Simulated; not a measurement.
Relaxation of CH$_{7}$BClNO (12 atoms, charge 0, multiplicity 1), to a largest force component of 0.03 eV/Å in at most 50 steps.

Level of theory: RKS B3LYP/def2-SVP.

```xyz
12
Properties=species:S:1:pos:R:3:forces:R:3
B 0.081 0.629 -0.492 -0.04 0.43 -0.18
O -0.107 -0.100 2.017 0.13 0.71 0.30
H -1.059 -0.128 2.190 0.00 -0.02 -0.02
N 1.306 0.061 -0.835 0.01 0.01 0.07
H 1.381 -0.891 -1.170 0.02 -0.07 0.01
H 2.195 0.501 -0.628 -0.04 -0.01 -0.04
C -1.327 0.008 -0.838 0.11 -0.02 0.00
H -1.340 -1.087 -0.717 0.02 -0.04 0.00
H -2.142 0.433 -0.235 -0.02 0.02 0.02
H -1.564 0.219 -1.896 -0.02 0.04 0.01
Cl 0.150 2.387 0.074 -0.01 -0.32 -0.02
H 0.106 0.854 2.134 -0.15 -0.72 -0.14
```

Task: Where does it end, and by what steps?

Result: It did not converge within its limit. The force dipped under the threshold on the way, but the program's further checks kept it going. After 49 steps the energy has fallen by 0.106 eV; H9 moved furthest, 1.21 Å.

| step | energy less start (eV) | largest force component (eV/Å) | accepted |
| --- | --- | --- | --- |
| 0 | 0.0000 | 0.718 | yes |
| 2 | -0.0305 | 0.674 | yes |
| 4 | -0.0559 | 0.788 | yes |
| 6 | -0.0644 | 0.502 | yes |
| 8 | -0.0842 | 0.079 | yes |
| 10 | -0.0847 | 0.169 | yes |
| 12 | -0.0413 | 1.546 | no |
| 14 | -0.0918 | 0.139 | yes |
| 16 | -0.0948 | 0.028 | yes |
| 18 | -0.0959 | 0.044 | yes |
| 20 | -0.0962 | 0.055 | yes |
| 22 | -0.0963 | 0.065 | no |
| 24 | -0.0966 | 0.032 | yes |
| 26 | -0.0968 | 0.033 | yes |
| 28 | -0.0965 | 0.121 | no |
| 30 | -0.0969 | 0.068 | no |
| 32 | -0.0972 | 0.033 | yes |
| 34 | -0.0973 | 0.136 | no |
| 36 | -0.0979 | 0.122 | yes |
| 38 | -0.0991 | 0.251 | yes |
| 40 | -0.1005 | 0.209 | yes |
| 42 | -0.1020 | 0.352 | yes |
| 44 | -0.1045 | 0.108 | yes |
| 46 | -0.1061 | 0.057 | yes |
| 48 | -0.1064 | 0.045 | yes |
| 49 | -0.1049 | 0.201 | no |

```xyz
12
Properties=species:S:1:pos:R:3
B 0.349 0.520 -0.704
O -0.982 0.175 2.704
H -1.820 0.655 2.647
N 1.472 0.047 -1.379
H 1.443 -0.786 -1.955
H 2.384 0.485 -1.321
C -1.072 -0.140 -0.741
H -1.108 -1.072 -1.326
H -1.389 -0.350 0.294
H -1.812 0.558 -1.168
Cl 0.584 2.017 0.301
H -0.369 0.776 2.253
```

The run took 90 s on 4 threads of Arm Neoverse V2 (shared host), peak memory 0.24 GiB.
